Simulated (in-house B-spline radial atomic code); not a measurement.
Orbital energies and mean radii along the 43-electron series, configuration 1s2 2s2 2p6 3s2 3p6 3d10 4s2 4p6 4d3/2(4) 4d5/2(3). The effective charge is n√(-2ε), a non-relativistic measure. Computed with an all-electron radial atomic-structure program (B-spline basis): Dirac-Hartree-Fock, jj configuration that fills j = l - 1/2 first, finite nuclei.

```json
{"ion": "Re32+", "Z": "75", "energy of 4p1/2 (Eh)": "-60.448", "mean radius of 4p1/2 (bohr)": "0.40873", "energy of 3d3/2 (Eh)": "-118.41", "mean radius of 3d3/2 (bohr)": "0.17463", "effective charge of 4p1/2": "43.981"}
{"ion": "Os33+", "Z": "76", "energy of 4p1/2 (Eh)": "-63.541", "mean radius of 4p1/2 (bohr)": "0.40007", "energy of 3d3/2 (Eh)": "-123.75", "mean radius of 3d3/2 (bohr)": "0.17154", "effective charge of 4p1/2": "45.092"}
{"ion": "Ir34+", "Z": "77", "energy of 4p1/2 (Eh)": "?", "mean radius of 4p1/2 (bohr)": "?", "energy of 3d3/2 (Eh)": "?", "mean radius of 3d3/2 (bohr)": "?", "effective charge of 4p1/2": "?"}
{"ion": "Pt35+", "Z": "78", "energy of 4p1/2 (Eh)": "?", "mean radius of 4p1/2 (bohr)": "?", "energy of 3d3/2 (Eh)": "?", "mean radius of 3d3/2 (bohr)": "?", "effective charge of 4p1/2": "?"}
{"ion": "Au36+", "Z": "79", "energy of 4p1/2 (Eh)": "-73.32", "mean radius of 4p1/2 (bohr)": "0.37591", "energy of 3d3/2 (Eh)": "-140.48", "mean radius of 3d3/2 (bohr)": "0.16287", "effective charge of 4p1/2": "48.438"}
{"ion": "Hg37+", "Z": "80", "energy of 4p1/2 (Eh)": "?", "mean radius of 4p1/2 (bohr)": "?", "energy of 3d3/2 (Eh)": "?", "mean radius of 3d3/2 (bohr)": "?", "effective charge of 4p1/2": "?"}
{"ion": "Tl38+", "Z": "81", "energy of 4p1/2 (Eh)": "-80.266", "mean radius of 4p1/2 (bohr)": "0.36115", "energy of 3d3/2 (Eh)": "-152.23", "mean radius of 3d3/2 (bohr)": "0.15752", "effective charge of 4p1/2": "50.68"}
{"ion": "Pb39+", "Z": "82", "energy of 4p1/2 (Eh)": "-83.869", "mean radius of 4p1/2 (bohr)": "0.35412", "energy of 3d3/2 (Eh)": "-158.29", "mean radius of 3d3/2 (bohr)": "0.15497", "effective charge of 4p1/2": "51.806"}
{"ion": "Bi40+", "Z": "83", "energy of 4p1/2 (Eh)": "-87.562", "mean radius of 4p1/2 (bohr)": "0.34732", "energy of 3d3/2 (Eh)": "-164.47", "mean radius of 3d3/2 (bohr)": "0.15249", "effective charge of 4p1/2": "52.934"}
{"ion": "Po41+", "Z": "84", "energy of 4p1/2 (Eh)": "-91.344", "mean radius of 4p1/2 (bohr)": "0.34073", "energy of 3d3/2 (Eh)": "-170.76", "mean radius of 3d3/2 (bohr)": "0.15008", "effective charge of 4p1/2": "54.065"}
{"ion": "At42+", "Z": "85", "energy of 4p1/2 (Eh)": "-95.218", "mean radius of 4p1/2 (bohr)": "0.33434", "energy of 3d3/2 (Eh)": "-177.18", "mean radius of 3d3/2 (bohr)": "0.14775", "effective charge of 4p1/2": "55.199"}
{"ion": "Rn43+", "Z": "86", "energy of 4p1/2 (Eh)": "-99.184", "mean radius of 4p1/2 (bohr)": "0.32814", "energy of 3d3/2 (Eh)": "-183.72", "mean radius of 3d3/2 (bohr)": "0.14547", "effective charge of 4p1/2": "56.337"}
```

Problem. Fill in the row of Ir34+.

Solution. energy of 4p1/2 (Eh): -66.717; mean radius of 4p1/2 (bohr): 0.39173; energy of 3d3/2 (Eh): -129.21; mean radius of 3d3/2 (bohr): 0.16856; effective charge of 4p1/2: 46.205.

Problem. Fill in the row of Pt35+.

Solution. energy of 4p1/2 (Eh): -69.976; mean radius of 4p1/2 (bohr): 0.38368; energy of 3d3/2 (Eh): -134.78; mean radius of 3d3/2 (bohr): 0.16567; effective charge of 4p1/2: 47.321.

Problem. Fill in the row of Hg37+.

Solution. energy of 4p1/2 (Eh): -76.75; mean radius of 4p1/2 (bohr): 0.36841; energy of 3d3/2 (Eh): -146.3; mean radius of 3d3/2 (bohr): 0.16015; effective charge of 4p1/2: 49.558.

Problem. How does the screening of 4p1/2 change?

Solution. Z less the effective charge goes from 31.02 at Z = 75 to 29.66 at Z = 86; as the effective charge is taken from the energy by the non-relativistic formula, relativistic binding enters this too.

Cost: 12 timed runs behind this took 0.41 to 1.4 s of wall time each (median 0.58 s), on one thread (processor not recorded).
